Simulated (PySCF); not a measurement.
Species: C2H5BF2N2.
SMILES with atom numbers: `[N:1]#[C:2][C:3]([F:4])([F:5])[BH2-:6][NH3+:7]` (hydrogens: H8, H9 on B6; H10, H11, H12 on N7)

Computed, not measured: PBE0-D3(BJ)/def2-SVP geometry optimisation, gas phase in PySCF.

**Question.** Give the optimised bond lengths and angles.

**Answer.** 
```
                  bond  length (Å)
                 N1≡C2       1.156
                 C2–C3       1.472
          C3–F4, C3–F5       1.376
                 C3–B6       1.617
                 B6–N7       1.615
          B6–H8, B6–H9       1.217
N7–H10, N7–H11, N7–H12       1.022
```

Bonds in one row agree within 0.01 Å and their mean is given. A selection of angles:
```
     angle  degrees
  N1–C2–C3    177.2
  C2–C3–F4    108.3
  C2–C3–B6    114.6
  F4–C3–F5    104.9
  F4–C3–B6    110.3
  C3–B6–N7    101.8
  C3–B6–H8    111.9
  N7–B6–H8    107.7
  H8–B6–H9    114.7
 B6–N7–H10    111.8
 B6–N7–H11    110.1
H10–N7–H11    108.7
H11–N7–H12    107.4
```

Dihedral angles: C2–C3–B6–N7 180° (antiperiplanar).

Of the pairs four or more bonds apart, F5···H11 is among the closest relative to their van der Waals radii: 2.43 Å, 91 % of the sum of Bondi's values. B6 (four-coordinate boron) is distorted tetrahedral (angles from 101.8° to 114.7°). N7 (nitrogen bonded to B and 3 H) is tetrahedral (angles from 107.4° to 111.8°).

Point group: Cs (every atom within 0.08 Å of its image). Stationary, but not proved a minimum. One conformer, not necessarily the lowest.

Hardware: one thread, Intel Xeon 6975P-C (x86_64), shared host with 192 logical CPUs at a one-minute load of 37. Cost: 32 s, 0.52 GiB resident at most. This is the geometry optimisation.
